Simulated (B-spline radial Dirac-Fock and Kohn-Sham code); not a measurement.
**Compton profile of Lr²¹⁺**

System: Lr²¹⁺ in the configuration [Xe] 4f14 5d10 5f2 6s2.

The computed values come from a radial atomic solver: the impulse approximation on configuration-average Dirac-Fock orbitals. pz is in atomic units of momentum; subshell profiles are per electron, for a selection of subshells; open shells are spread over both j values by their weights.

```
 pz   J total   J 2p3/2   J 4d3/2   J 5p1/2   J 6s1/2
  0     5.199    0.0134    0.0489     0.117     0.302
0.2     5.182    0.0134    0.0489     0.117     0.295
0.3     5.161    0.0134    0.0489     0.117     0.287
0.4     5.133    0.0134    0.0489     0.117     0.275
0.5     5.098    0.0134    0.0489     0.117     0.261
0.6     5.058    0.0134    0.0489     0.117     0.245
0.8     4.963    0.0134    0.0489     0.116     0.209
  1     4.857    0.0134    0.0489     0.116     0.171
1.2     4.747    0.0134    0.0489     0.115     0.136
1.4     4.638    0.0134    0.0489     0.113     0.105
1.6     4.534    0.0134    0.0488     0.111    0.0809
1.8     4.433    0.0134    0.0488     0.108    0.0642
  2     4.336    0.0134    0.0488     0.104    0.0539
2.5     4.081    0.0134    0.0488    0.0918    0.0463
  3     3.783    0.0134    0.0486    0.0760    0.0455
  4     3.092    0.0133    0.0477    0.0434    0.0284
  5     2.496    0.0133    0.0456    0.0213    0.0115
  7     1.835    0.0133    0.0368    0.0105   0.00752
 10     1.242    0.0132    0.0188   0.00766   0.00216
 15    0.6377    0.0125   0.00364   0.00132  0.000969
 20    0.3707    0.0114   0.00213   0.00108  0.000326
 30    0.1547   0.00800   0.00144  0.000256  9.82e-05
 40   0.07645   0.00483  0.000530  6.77e-05  5.51e-05
 60   0.02569   0.00145  6.00e-05  5.25e-05  5.23e-06
100  0.006498  0.000142  1.86e-06  1.16e-05  2.66e-06
```

J(0) = 5.199. The 5d5/2 subshell gives the largest part, 12 %.

Mean momentum ⟨p⟩ by subshell (a.u.): 1s1/2 142, 2s1/2 50.0, 2p1/2 64.2, 2p3/2 47.3, 3s1/2 24.1, 3p1/2 28.6, 3p3/2 23.6, 3d3/2 28.3, 3d5/2 27.0, 4s1/2 13.0, 4p1/2 14.7, 4p3/2 12.7, 4d3/2 14.3, 4d5/2 13.8, 4f5/2 15.3, 4f7/2 15.1, 5s1/2 7.04, 5p1/2 7.62, 5p3/2 6.75, 5d3/2 7.20, 5d5/2 6.96, 5f5/2 7.02, 5f7/2 6.93, 6s1/2 4.23.
